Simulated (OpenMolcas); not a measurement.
Cu2+ with 4 ligands (cyanide (C-bound)) in tetrahedral coordination (Td). A charge of +0.5 e stands 2.8 Å behind each ligand. Ligand basis ANO-RCC-VDZP.

```json
{"Program": "OpenMolcas", "Method": "CASSCF", "Basis": "ANO-RCC-VDZP [5s4p2d1f]", "Scalar Hamiltonian": "DKH2, point nucleus", "Active space": "9 electrons in 5 orbitals (3d)", "State averaging": "2S+1 = 2 even, 5 roots", "Spin-orbit coupling": "state interaction with AMFI integrals over the reference wave functions"}
```

All ligands move together. At R = 1.95 Å |10Dq| is 4657 cm-1, and at R = 2.06 Å it is 3561 cm-1.

**Question.** A third run gives 5560 cm-1. What distance was it run at?

**Answer.** With a power law R^-n the two known points give n = -ln(3561 / 4657) / ln(2.06 / 1.95) = 4.89. Then R = 1.95 × (4657 / 5560)^(1/4.89) = 1.881 Å. The run was at 1.88 Å, so the estimate is off by +0.001 Å.

An orbital triplet at a regular site is open to Jahn-Teller coupling, which can distort the site and quench the lowest spin-orbit gaps and is left out. Ligand-to-metal charge-transfer states are missing. No π* orbital is active, which lowers the field, and the bond length is a model value, so 10Dq can be off either way by tens of per cent, and charge-transfer states below the high d-d states are missing. No measured value stands beside these numbers; the geometry was imposed, not optimised, and the real ion may take another.

Cost: 3 timed runs behind this (inputs of 9 atoms) took 17 to 26 s of wall time each, on one thread of Arm Neoverse V1 or Arm Neoverse V2. Launch command: `OMP_NUM_THREADS=1 MOLCAS_MEM=2457 MOLCAS_PROJECT=a pymolcas a.inp > a.log`. The hosts were shared with other jobs.
